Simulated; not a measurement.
A set of 12 reactions (ligand exchange), with CCSD(T)/CBS values in kJ/mol:

```json
{"reaction": "`O/C(Cl)=[CH]/[GaH2]` + `[SiH3]N[SiH3]` → `[SiH3][N]([SiH3])[GaH2]` + `C=C(O)Cl`", "ΔE": "-47.0"}
{"reaction": "`C[SiH2][GeH3]` + `O[SiH3]` → `[SiH3][O][GeH3]` + `C[SiH3]`", "ΔE": "-18.3"}
{"reaction": "`C=N[CH2][GeH3]` + `NC=O` → `O=C[NH][GeH3]` + `C=NC`", "ΔE": "-33.2"}
{"reaction": "`BCBCl` + `OC[AsH2]` → `B[AsH]CO` + `CBCl`", "ΔE": "-12.7"}
{"reaction": "`O=C=[N][In]([Cl])[Cl]` + `[SiH3]N[SiH3]` → `[SiH3][N]([SiH3])[In]([Cl])[Cl]` + `N=C=O`", "ΔE": "20.9"}
{"reaction": "`F[SiH](Cl)[GeH2][Cl]` + `OC(F)(F)F` → `FC(F)(F)[O][GeH2][Cl]` + `F[SiH2]Cl`", "ΔE": "-32.3"}
{"reaction": "`O[SiH2][SiH2]Cl` + `N[Si](Cl)(Cl)Cl` → `Cl[SiH2]N[Si](Cl)(Cl)Cl` + `O[SiH3]`", "ΔE": "-74.7"}
{"reaction": "`O[Si]([SiH3])(Cl)Cl` + `[SH][SnH3]` → `[SiH3][S][SnH3]` + `O[SiH](Cl)Cl`", "ΔE": "-66.9"}
{"reaction": "`B[S][GeH3]` + `N=CBO` → `OB/C=[N]/[GeH3]` + `BS`", "ΔE": "54.8"}
{"reaction": "`F[SiH2]NC[SiH3]` + `N=C=O` → `O=C=N[SiH2]F` + `NC[SiH3]`", "ΔE": "-32.8"}
{"reaction": "`O[SiH](O)[AlH2]` + `O[SiH3]` → `[AlH2][O][SiH3]` + `O[SiH2]O`", "ΔE": "-191.7"}
{"reaction": "`N[SiH]([AlH2])[SiH3]` + `CCN` → `CCN[SiH3]` + `N[SiH2][AlH2]`", "ΔE": "-45.7"}
```

Computed with an electronic-structure code on PBE0-D4/def2-TZVP structures; ΔE is electronic, products minus reactants. CBS: MP2 limit from def2 TZ/QZ plus the TZ coupled-cluster correction, frozen cores. This one scheme is used for every species. Double bonds are as drawn, so ΔE can hold a change between cis and trans. DFT in def2-TZVPP. B3LYP here is the variant with VWN-RPA as its local correlation; programs differ in this. def2 core potentials past Kr. For As, Ga, Ge, In, Sn outer-core shells are correlated without core-valence functions, which leaves a few kJ/mol of doubt a bond. Scalar relativity is left out up to krypton. Each species was taken in one conformer, which may not be the lowest.

Give the mean, mean absolute and largest difference (level minus CCSD(T)/CBS, kJ/mol) for: r2SCAN-D4, PBE0-D4, B3LYP-D4, B2PLYP, PBE, PBE0, HF/def2-TZVPP, MP2/def2-TZVPP, CCSD/def2-TZVPP, MP2/def2-QZVPP, SCS-MP2/def2-QZVPP, HF/CBS(def2), MP2/CBS(def2), CCSD/CBS(def2). (Best estimate.)

Computed: 
```
             level  mean  mean absolute  largest
         r2SCAN-D4   4.1            4.1      8.7
           PBE0-D4   9.2            9.2     19.4
          B3LYP-D4   2.1            3.0      8.9
            B2PLYP  -1.0            4.4     10.9
               PBE  13.1           13.1     29.5
              PBE0   9.7           10.1     19.8
     HF/def2-TZVPP  -8.6           15.7     36.2
    MP2/def2-TZVPP  -5.0            5.2    -12.1
   CCSD/def2-TZVPP  -2.0            4.0      8.2
    MP2/def2-QZVPP  -4.6            4.7    -11.9
SCS-MP2/def2-QZVPP  -6.1            7.1    -13.6
      HF/CBS(def2)  -9.5           16.7     35.9
     MP2/CBS(def2)  -3.8            4.5    -10.5
    CCSD/CBS(def2)  -0.8            1.7      4.9
```

The largest T1 diagnostic in the set is 0.018, for `N=C=O` (customary mark 0.02).

CCSD(T)/CBS is a level of theory with its own doubt, and the functionals carry their triple-zeta basis error, so these figures describe this set and don't rank the functionals.

Wall times of runs on species here (4 to 13 atoms): PBE0-D4/def2-TZVPP single point (44 runs), 0.3 to 10 s each on 2 to 4 threads, plus one NVIDIA H100 GPU for 3 of the runs; B3LYP-D4/def2-TZVPP single point (44 runs), 0.4 to 15 s each on 2 to 4 threads, plus one NVIDIA H100 GPU for 3 of the runs; MP2/def2-QZVPP single point (37 runs), 3.9 to 50 s each on 2 to 4 threads, plus one NVIDIA H100 GPU for 3 of the runs; CCSD(T)/def2-QZVPP single point (5 runs), 12 s to 1.9 min each on 2 threads, plus one NVIDIA H100 GPU for 3 of the runs; CCSD(T)/def2-TZVPP single point (44 runs), 1.5 s to 6.1 min each on 2 to 4 threads, plus one NVIDIA H100 GPU for 5 of the runs; PBE0-D4/def2-TZVP vibrational analysis (37 runs), 7 s to 5 min each on 2 to 4 threads, plus one NVIDIA H100 GPU for one of the runs. They ran on various AMD EPYC, Arm Neoverse and Intel Xeon processors (where recorded). Some hosts and some GPUs were shared with other jobs. The program was a development build.
